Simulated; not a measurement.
All-electron atom: Db in [Rn] 5f14 6d2 7s1 7p2 (not the ground configuration). Method: Dirac Kohn-Sham, PBE, spin-unpolarised, spherical densities, finite nucleus; open shells fill j = l - 1/2 first; Fermi nuclear charge, rms radius 5.96 fm (estimated from 0.836 A^(1/3) + 0.57 fm); computed with a radial shooting solver on a logarithmic mesh with Libxc functionals.

Unscreened Slater integrals over Kohn-Sham orbitals (eV). Large and small components are both included. Empty in this configuration: 6d5/2.

\begin{tabular}{lr}
integral & value \\ \hline
F0(7p1/2,7p1/2) & 6.3150 \\
F0(7p1/2,6d3/2) & 7.5357 \\
G1(7p1/2,6d3/2) & 2.4989 \\
F0(7p1/2,7s1/2) & 7.0330 \\
G1(7p1/2,7s1/2) & 4.4545 \\
F0(7p1/2,5f7/2) & 8.2370 \\
G4(7p1/2,5f7/2) & 0.24640 \\
F0(7p1/2,6d5/2) & 7.3975 \\
G3(7p1/2,6d5/2) & 1.9200 \\
F0(6d3/2,6d3/2) & 10.927 \\
F2(6d3/2,6d3/2) & 5.6180 \\
F0(6d3/2,7s1/2) & 9.0783 \\
G2(6d3/2,7s1/2) & 3.3731 \\
F0(6d3/2,5f7/2) & 13.948 \\
F2(6d3/2,5f7/2) & 4.0608 \\
G3(6d3/2,5f7/2) & 1.4848 \\
G5(6d3/2,5f7/2) & 1.1380 \\
F0(6d3/2,6d5/2) & 10.456 \\
F2(6d3/2,6d5/2) & 5.3325 \\
G2(6d3/2,6d5/2) & 5.3094 \\
G4(6d3/2,6d5/2) & 3.4701 \\
F0(7s1/2,7s1/2) & 8.1377 \\
F0(7s1/2,5f7/2) & 10.406 \\
G3(7s1/2,5f7/2) & 0.46959 \\
F0(7s1/2,6d5/2) & 8.8307 \\
G2(7s1/2,6d5/2) & 3.6380 \\
F0(5f7/2,5f7/2) & 27.048 \\
F2(5f7/2,5f7/2) & 13.523 \\
F4(5f7/2,5f7/2) & 8.8914 \\
F6(5f7/2,5f7/2) & 6.5559 \\
F0(5f7/2,6d5/2) & 12.974 \\
F2(5f7/2,6d5/2) & 3.4765 \\
F4(5f7/2,6d5/2) & 1.6867 \\
G1(5f7/2,6d5/2) & 1.4570 \\
G3(5f7/2,6d5/2) & 1.1712 \\
G5(5f7/2,6d5/2) & 0.90430 \\
F0(6d5/2,6d5/2) & 10.042 \\
F2(6d5/2,6d5/2) & 5.1218 \\
F4(6d5/2,6d5/2) & 3.3383 \\
\end{tabular}

Run time: the calculation behind this took 0.22 s of wall time on one thread (processor not recorded).
